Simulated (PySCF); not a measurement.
PySCF input for C2H7NSi2, SMILES [SiH3][C@H]1N=C[SiH2]1, PBE/def2-TZVP. Geometry: B3LYP-D3(BJ)/def2-SVP. The structure was generated by enumeration; whether it is a known compound was not checked.

```python
import numpy as np
from pyscf import gto, scf, dft, lo
from pyscf.data import radii
from pyscf.prop.polarizability import rks as pol

mol = gto.M(
    atom='''
    Si    1.76738974    0.72264715    0.30751885
    C     0.37614349   -0.55634912    0.19185350
    N    -0.67371171   -0.33381300    1.24031234
    C    -1.75154710   -0.09042871    0.57473768
    Si   -0.99799593   -0.35017447   -1.13881237
    H     1.19713821    2.08995932    0.13307138
    H     2.46721237    0.64549955    1.62127450
    H     2.74788006    0.46194937   -0.78845754
    H     0.82176942   -1.56147286    0.29279453
    H    -2.69619470    0.14335917    1.08569104
    H    -1.41906580   -1.56932139   -1.89055163
    H    -0.92184922    0.79276724   -2.09744648
    ''',
    basis='def2-TZVP',
    charge=0,
    spin=0,
    max_memory=1600,
    verbose=4,
)
mf = dft.RKS(mol, xc='pbe').density_fit(auxbasis='def2-universal-jkfit')
mf.grids.level = 3
mf.conv_tol = 1e-10
mf.max_cycle = 100
mf.kernel()
mf.analyze()

dm = mf.make_rdm1()
dma, dmb = (dm[0], dm[1]) if dm.ndim == 3 else (dm / 2, dm / 2)
S, Zs, sl = mol.intor('int1e_ovlp'), mol.atom_charges(), mol.aoslice_by_atom()[:, 2:]
def atom_sum(d, blocks=sl):
    return np.array([d[p0:p1].sum() for p0, p1 in blocks])
pop = {'Mulliken': (atom_sum(np.diag(dma @ S)), atom_sum(np.diag(dmb @ S)))}
for name, c in (('lowdin', lo.orth_ao(mol, 'lowdin', pre_orth_ao=None)), ('meta_lowdin', lo.orth_ao(mol, 'meta_lowdin'))):
    c = S @ c
    pop[name] = (atom_sum(np.diag(c.T @ dma @ c)), atom_sum(np.diag(c.T @ dmb @ c)))
orbo = mf.mo_coeff[:, mf.mo_occ > 0]
c = S @ lo.vec_lowdin(lo.iao.iao(mol, orbo), S)
ref = lo.iao.reference_mol(mol).aoslice_by_atom()[:, 2:]
pop['IAO'] = (atom_sum(np.diag(c.T @ dma @ c), ref), atom_sum(np.diag(c.T @ dmb @ c), ref))
for name, (a, b) in pop.items():
    print(name, 'charges', (Zs - a - b).round(4), 'spin', (a - b).round(4))
PS, RS = (dma + dmb) @ S, (dma - dmb) @ S
mayer = np.array([[(PS[a:b, c:d] * PS[c:d, a:b].T + RS[a:b, c:d] * RS[c:d, a:b].T).sum() for c, d in sl] for a, b in sl])
c = S @ lo.orth_ao(mol, 'lowdin', pre_orth_ao=None)
wa, wb = c.T @ dma @ c, c.T @ dmb @ c
wiberg = np.array([[2 * (wa[a:b, e:f]**2 + wb[a:b, e:f]**2).sum() for e, f in sl] for a, b in sl])
for i in range(mol.natm):
    for j in range(i):
        if max(mayer[i, j], wiberg[i, j]) > 0.1:
            print(f'bond order {mol.atom_symbol(j)}{j + 1}-{mol.atom_symbol(i)}{i + 1}: Mayer {mayer[i, j]:.3f}, Wiberg (Lowdin) {wiberg[i, j]:.3f}')
# multipoles about the centre of nuclear charge
Zn = np.array([gto.charge(mol.atom_pure_symbol(i)) for i in range(mol.natm)])
O = Zn @ mol.atom_coords() / Zn.sum()
R = mol.atom_coords() - O
with mol.with_common_orig(O):
    r, rr = mol.intor('int1e_r'), mol.intor('int1e_rr').reshape(3, 3, mol.nao, mol.nao)
dip = (Zs @ R - np.einsum('xij,ij->x', r, dma + dmb)) * 2.541746473
q2 = np.einsum('a,ax,ay->xy', Zs, R, R) - np.einsum('xyij,ij->xy', rr, dma + dmb)
quad = (1.5 * q2 - 0.5 * np.trace(q2) * np.eye(3)) * 1.3450342
print('dipole / D', dip.round(4), 'traceless quadrupole (Buckingham) / D A', quad.round(4))
# charges fitted to the electrostatic potential on shells of 1.4 to 2.0 van der Waals radii
rv = radii.VDW[Zn]
leb = dft.LebedevGrid.MakeAngularGrid(50)[:, :3]
pts = np.vstack([p for s in (1.4, 1.6, 1.8, 2.0) for i in range(mol.natm) for p in [mol.atom_coord(i) + s * rv[i] * leb]
                 for p in [p[(np.linalg.norm(p[:, None] - mol.atom_coords(), axis=2) >= s * rv - 1e-6).all(1)]]])
A = 1 / np.linalg.norm(pts[:, None] - mol.atom_coords(), axis=2)
V = A @ Zs - np.hstack([np.einsum('gij,ij->g', mol.intor('int1e_grids', grids=p), dma + dmb) for p in np.array_split(pts, 40)])
n = mol.natm
esp = np.linalg.solve(np.block([[A.T @ A, np.ones((n, 1))], [np.ones((1, n)), np.zeros((1, 1))]]), np.r_[A.T @ V, mol.charge])[:n]
print('ESP charges', esp.round(4))
p = pol.Polarizability(mf)
p.max_cycle_cphf = 60
try:
    alpha = p.polarizability()
except RuntimeError as err:
    print('polarisability failed:', err)
```

Output:

```
[...]
MO #152 energy= 2.43785351436977   occ= 0
MO #153 energy= 2.51502529067483   occ= 0
MO #154 energy= 2.57346630405955   occ= 0
MO #155 energy= 2.62239861060778   occ= 0
MO #156 energy= 2.64963424486179   occ= 0
MO #157 energy= 2.71372343265592   occ= 0
MO #158 energy= 2.74213739752518   occ= 0
MO #159 energy= 2.77260422338279   occ= 0
MO #160 energy= 2.79069732075544   occ= 0
MO #161 energy= 2.81595357725995   occ= 0
MO #162 energy= 2.84174471720552   occ= 0
MO #163 energy= 2.85706938585381   occ= 0
MO #164 energy= 2.90754374266195   occ= 0
MO #165 energy= 2.91508425342201   occ= 0
MO #166 energy= 2.97291384943028   occ= 0
MO #167 energy= 2.99690391563974   occ= 0
MO #168 energy= 3.0307423944611    occ= 0
MO #169 energy= 3.09121813011761   occ= 0
MO #170 energy= 3.13432454294525   occ= 0
MO #171 energy= 3.18962620441852   occ= 0
MO #172 energy= 3.2138018005032    occ= 0
MO #173 energy= 3.24500863906106   occ= 0
MO #174 energy= 3.25923431614733   occ= 0
MO #175 energy= 3.29923978140507   occ= 0
MO #176 energy= 3.33236800507007   occ= 0
MO #177 energy= 3.39608118820288   occ= 0
MO #178 energy= 3.42474904750349   occ= 0
MO #179 energy= 3.44940910926723   occ= 0
MO #180 energy= 3.53976399096232   occ= 0
MO #181 energy= 3.59494171526568   occ= 0
MO #182 energy= 3.63872517870917   occ= 0
MO #183 energy= 3.68846100465733   occ= 0
MO #184 energy= 3.8425303659618    occ= 0
MO #185 energy= 4.01906373354122   occ= 0
MO #186 energy= 4.23116193509528   occ= 0
MO #187 energy= 4.3139247038554    occ= 0
MO #188 energy= 4.55381754793055   occ= 0
MO #189 energy= 4.63126505254665   occ= 0
MO #190 energy= 4.72008263201379   occ= 0
MO #191 energy= 4.93190617113788   occ= 0
MO #192 energy= 4.93274756423085   occ= 0
MO #193 energy= 4.95027515758451   occ= 0
MO #194 energy= 5.07502504072694   occ= 0
MO #195 energy= 5.15478019732814   occ= 0
MO #196 energy= 5.30616683424641   occ= 0
MO #197 energy= 5.43427993841838   occ= 0
MO #198 energy= 5.54338753270912   occ= 0
MO #199 energy= 6.03884481161637   occ= 0
MO #200 energy= 6.05677474460859   occ= 0
MO #201 energy= 6.09616968935781   occ= 0
MO #202 energy= 6.21649696154424   occ= 0
MO #203 energy= 6.39040392422708   occ= 0
MO #204 energy= 6.48868958081414   occ= 0
MO #205 energy= 10.9304994275499   occ= 0
MO #206 energy= 11.2426949855261   occ= 0
MO #207 energy= 21.9194588965996   occ= 0
MO #208 energy= 22.1264006942239   occ= 0
MO #209 energy= 31.8579647081498   occ= 0
 ** Mulliken pop on meta-lowdin orthogonal AOs  **
 ** Mulliken pop  **
pop of  0 Si 1s           1.99998
pop of  0 Si 2s           1.99955
pop of  0 Si 3s           1.09294
pop of  0 Si 4s           0.00371
pop of  0 Si 5s           0.00026
pop of  0 Si 2px          1.99978
pop of  0 Si 2py          1.99978
pop of  0 Si 2pz          1.99978
pop of  0 Si 3px          0.77349
pop of  0 Si 3py          0.78448
pop of  0 Si 3pz          0.85713
pop of  0 Si 4px          0.00821
pop of  0 Si 4py          0.00773
pop of  0 Si 4pz          0.00819
pop of  0 Si 5px          0.00076
pop of  0 Si 5py          0.00069
pop of  0 Si 5pz          0.00059
pop of  0 Si 6px          0.00010
pop of  0 Si 6py          0.00009
pop of  0 Si 6pz          0.00007
pop of  0 Si 3dxy         0.00528
pop of  0 Si 3dyz         0.00175
pop of  0 Si 3dz^2        0.00574
pop of  0 Si 3dxz         0.00719
pop of  0 Si 3dx2-y2      0.00362
pop of  0 Si 4dxy         0.00114
pop of  0 Si 4dyz         0.00018
pop of  0 Si 4dz^2        0.00135
pop of  0 Si 4dxz         0.00269
pop of  0 Si 4dx2-y2      0.00184
pop of  0 Si 4f-3         0.00029
pop of  0 Si 4f-2         0.00008
pop of  0 Si 4f-1         0.00013
pop of  0 Si 4f+0         0.00015
pop of  0 Si 4f+1         0.00111
pop of  0 Si 4f+2         0.00017
pop of  0 Si 4f+3         0.00052
pop of  1 C 1s            1.99986
pop of  1 C 2s            1.11054
pop of  1 C 3s            0.00184
pop of  1 C 4s            0.00319
pop of  1 C 5s            0.00033
pop of  1 C 2px           1.08226
pop of  1 C 2py           1.16880
pop of  1 C 2pz           1.03915
pop of  1 C 3px           0.00177
pop of  1 C 3py           0.00169
pop of  1 C 3pz           0.00181
pop of  1 C 4px           0.00099
pop of  1 C 4py           0.00064
pop of  1 C 4pz           0.00072
pop of  1 C 3dxy          0.00176
pop of  1 C 3dyz          0.00081
pop of  1 C 3dz^2         0.00310
pop of  1 C 3dxz          0.00123
pop of  1 C 3dx2-y2       0.00152
pop of  1 C 4dxy          0.00030
pop of  1 C 4dyz          0.00020
pop of  1 C 4dz^2         0.00044
pop of  1 C 4dxz          0.00040
pop of  1 C 4dx2-y2       0.00042
pop of  1 C 4f-3          0.00031
pop of  1 C 4f-2          0.00003
pop of  1 C 4f-1          0.00014
pop of  1 C 4f+0          0.00011
pop of  1 C 4f+1          0.00065
pop of  1 C 4f+2          0.00006
pop of  1 C 4f+3          0.00070
pop of  2 N 1s            1.99989
pop of  2 N 2s            1.47646
pop of  2 N 3s            0.00927
pop of  2 N 4s            0.00021
pop of  2 N 5s            0.00005
pop of  2 N 2px           1.11692
pop of  2 N 2py           1.06356
pop of  2 N 2pz           1.50230
pop of  2 N 3px           0.00409
pop of  2 N 3py           0.00203
pop of  2 N 3pz           0.00887
pop of  2 N 4px           0.00027
pop of  2 N 4py           0.00029
pop of  2 N 4pz           0.00089
pop of  2 N 3dxy          0.00090
pop of  2 N 3dyz          0.00262
pop of  2 N 3dz^2         0.00321
pop of  2 N 3dxz          0.00356
pop of  2 N 3dx2-y2       0.00172
pop of  2 N 4dxy          0.00008
pop of  2 N 4dyz          0.00009
pop of  2 N 4dz^2         0.00018
pop of  2 N 4dxz          0.00013
pop of  2 N 4dx2-y2       0.00019
pop of  2 N 4f-3          0.00011
pop of  2 N 4f-2          0.00008
pop of  2 N 4f-1          0.00002
pop of  2 N 4f+0          0.00008
pop of  2 N 4f+1          0.00004
pop of  2 N 4f+2          0.00036
pop of  2 N 4f+3          0.00015
pop of  3 C 1s            1.99986
pop of  3 C 2s            1.09450
pop of  3 C 3s            0.00496
pop of  3 C 4s            0.00145
pop of  3 C 5s            0.00018
pop of  3 C 2px           1.02500
pop of  3 C 2py           0.92901
pop of  3 C 2pz           1.11389
pop of  3 C 3px           0.00416
pop of  3 C 3py           0.00316
pop of  3 C 3pz           0.00581
pop of  3 C 4px           0.00117
pop of  3 C 4py           0.00041
pop of  3 C 4pz           0.00087
pop of  3 C 3dxy          0.00274
pop of  3 C 3dyz          0.00025
pop of  3 C 3dz^2         0.00222
pop of  3 C 3dxz          0.00272
pop of  3 C 3dx2-y2       0.00306
pop of  3 C 4dxy          0.00007
pop of  3 C 4dyz          0.00025
pop of  3 C 4dz^2         0.00034
pop of  3 C 4dxz          0.00052
pop of  3 C 4dx2-y2       0.00014
pop of  3 C 4f-3          0.00057
pop of  3 C 4f-2          0.00019
pop of  3 C 4f-1          0.00008
pop of  3 C 4f+0          0.00049
pop of  3 C 4f+1          0.00019
pop of  3 C 4f+2          0.00062
pop of  3 C 4f+3          0.00063
pop of  4 Si 1s           1.99998
pop of  4 Si 2s           1.99955
pop of  4 Si 3s           1.11816
pop of  4 Si 4s           0.00450
pop of  4 Si 5s           0.00035
pop of  4 Si 2px          1.99978
pop of  4 Si 2py          1.99978
pop of  4 Si 2pz          1.99978
pop of  4 Si 3px          0.67425
pop of  4 Si 3py          0.85144
pop of  4 Si 3pz          0.77744
pop of  4 Si 4px          0.00533
pop of  4 Si 4py          0.00725
pop of  4 Si 4pz          0.00840
pop of  4 Si 5px          0.00062
pop of  4 Si 5py          0.00043
pop of  4 Si 5pz          0.00105
pop of  4 Si 6px          0.00009
pop of  4 Si 6py          0.00007
pop of  4 Si 6pz          0.00011
pop of  4 Si 3dxy         0.00377
pop of  4 Si 3dyz         0.00807
pop of  4 Si 3dz^2        0.00485
pop of  4 Si 3dxz         0.00830
pop of  4 Si 3dx2-y2      0.00684
pop of  4 Si 4dxy         0.00061
pop of  4 Si 4dyz         0.00320
pop of  4 Si 4dz^2        0.00072
pop of  4 Si 4dxz         0.00156
pop of  4 Si 4dx2-y2      0.00090
pop of  4 Si 4f-3         0.00022
pop of  4 Si 4f-2         0.00020
pop of  4 Si 4f-1         0.00059
pop of  4 Si 4f+0         0.00036
pop of  4 Si 4f+1         0.00014
pop of  4 Si 4f+2         0.00095
pop of  4 Si 4f+3         0.00020
pop of  5 H 1s            1.07407
pop of  5 H 2s            0.00305
pop of  5 H 3s            0.00058
pop of  5 H 2px           0.00054
pop of  5 H 2py           0.00270
pop of  5 H 2pz           0.00005
pop of  6 H 1s            1.06531
pop of  6 H 2s            0.00364
pop of  6 H 3s            0.00054
pop of  6 H 2px           0.00065
pop of  6 H 2py           0.00005
pop of  6 H 2pz           0.00259
pop of  7 H 1s            1.07439
pop of  7 H 2s            0.00299
pop of  7 H 3s            0.00058
pop of  7 H 2px           0.00140
pop of  7 H 2py           0.00012
pop of  7 H 2pz           0.00175
pop of  8 H 1s            0.85491
pop of  8 H 2s            0.00435
pop of  8 H 3s            0.00264
pop of  8 H 2px           0.00024
pop of  8 H 2py           0.00058
pop of  8 H 2pz           0.00016
pop of  9 H 1s            0.86581
pop of  9 H 2s            0.00534
pop of  9 H 3s            0.00302
pop of  9 H 2px           0.00068
pop of  9 H 2py           0.00012
pop of  9 H 2pz           0.00037
pop of  10 H 1s           1.06131
pop of  10 H 2s           0.00360
pop of  10 H 3s           0.00058
pop of  10 H 2px          0.00033
pop of  10 H 2py          0.00222
pop of  10 H 2pz          0.00078
pop of  11 H 1s           1.06611
pop of  11 H 2s           0.00346
pop of  11 H 3s           0.00070
pop of  11 H 2px          0.00006
pop of  11 H 2py          0.00204
pop of  11 H 2pz          0.00130
 [note: PySCF takes these on meta-Lowdin orbitals]
 ** Mulliken atomic charges  **
charge of    0Si =      0.42947
charge of    1C =     -0.42579
charge of    2N =     -0.19860
charge of    3C =     -0.19950
charge of    4Si =      0.51011
charge of    5H =     -0.08098
charge of    6H =     -0.07278
charge of    7H =     -0.08123
charge of    8H =      0.13712
charge of    9H =      0.12467
charge of   10H =     -0.06882
charge of   11H =     -0.07366
Dipole moment(X, Y, Z, Debye): -0.59468, -0.37474, -1.44289
Mulliken charges [ 0.1211 -0.1275 -0.1338 -0.1386  0.1392 -0.0241 -0.0162 -0.0286  0.1113
  0.121  -0.013  -0.0108] spin [0. 0. 0. 0. 0. 0. 0. 0. 0. 0. 0. 0.]
lowdin charges [ 0.2389 -0.4773  0.1261 -0.3158  0.2972 -0.0276 -0.0278 -0.0293  0.1483
  0.115  -0.0236 -0.024 ] spin [0. 0. 0. 0. 0. 0. 0. 0. 0. 0. 0. 0.]
meta_lowdin charges [ 0.4295 -0.4258 -0.1986 -0.1995  0.5101 -0.081  -0.0728 -0.0812  0.1371
  0.1247 -0.0688 -0.0737] spin [0. 0. 0. 0. 0. 0. 0. 0. 0. 0. 0. 0.]
IAO charges [ 0.5659 -0.5387 -0.2353 -0.2522  0.6559 -0.1086 -0.0994 -0.1103  0.1661
  0.1536 -0.096  -0.101 ] spin [0. 0. 0. 0. 0. 0. 0. 0. 0. 0. 0. 0.]
bond order Si1-C2: Mayer 0.979, Wiberg (Lowdin) 1.157
bond order Si1-N3: Mayer 0.049, Wiberg (Lowdin) 0.139
bond order C2-N3: Mayer 0.906, Wiberg (Lowdin) 1.238
bond order C2-C4: Mayer 0.025, Wiberg (Lowdin) 0.388
bond order N3-C4: Mayer 1.851, Wiberg (Lowdin) 2.225
bond order Si1-Si5: Mayer 0.059, Wiberg (Lowdin) 0.158
bond order C2-Si5: Mayer 0.948, Wiberg (Lowdin) 1.050
bond order N3-Si5: Mayer 0.137, Wiberg (Lowdin) 0.411
bond order C4-Si5: Mayer 0.975, Wiberg (Lowdin) 1.112
bond order Si1-H6: Mayer 0.939, Wiberg (Lowdin) 0.948
bond order Si1-H7: Mayer 0.944, Wiberg (Lowdin) 0.950
bond order Si1-H8: Mayer 0.941, Wiberg (Lowdin) 0.947
bond order C2-H9: Mayer 0.899, Wiberg (Lowdin) 0.823
bond order C4-H10: Mayer 0.920, Wiberg (Lowdin) 0.900
bond order Si5-H11: Mayer 0.920, Wiberg (Lowdin) 0.927
bond order Si5-H12: Mayer 0.917, Wiberg (Lowdin) 0.931
dipole / D [-0.5947 -0.3747 -1.4429] traceless quadrupole (Buckingham) / D A [[ 4.4437 -1.9471  0.3465]
 [-1.9471  0.5092  1.1091]
 [ 0.3465  1.1091 -4.9529]]
ESP charges [ 0.0147  0.1407 -0.4374  0.1279  0.0138 -0.0008 -0.0085 -0.0305  0.0975
  0.0925 -0.0092 -0.0008]
Isotropic polarizability 84.6041373984
Polarizability anisotropy 23.7000798764
```

Self-consistency was reached. Polarizabilities are in bohr³. The anisotropy that PySCF prints uses only the diagonal elements of the tensor in this frame; it leaves out the off-diagonal ones (xy 5.21, xz 6.77, yz 2.72), so the rotation-invariant anisotropy is larger.
